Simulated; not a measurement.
The numbers below are computed, except where a source is named.
Q: The fermium ion Fm6+ is in [Rn] 5f8. Level of theory: scalar-relativistic Kohn-Sham, BLYP, spin-polarised, spherical densities, finite nucleus; Fermi nuclear charge, rms radius of each element as measured or else 0.836 A^(1/3) + 0.57 fm (a radial shooting solver on a logarithmic mesh with Libxc functionals). Open shells are filled with parallel spins first. One electron is removed from 5d, 6s, 6p, 5f in turn, with full relaxation. Which removal costs least, and what does each cost?

A: 5f 95.650 eV; 6p 104.82 eV; 6s 145.89 eV; 5d 233.22 eV. The 5f electron leaves first.

Time and hardware: 5 timed runs behind this needed 0.42 to 0.43 s of wall time each (median 0.43 s), on one thread (processor not recorded).
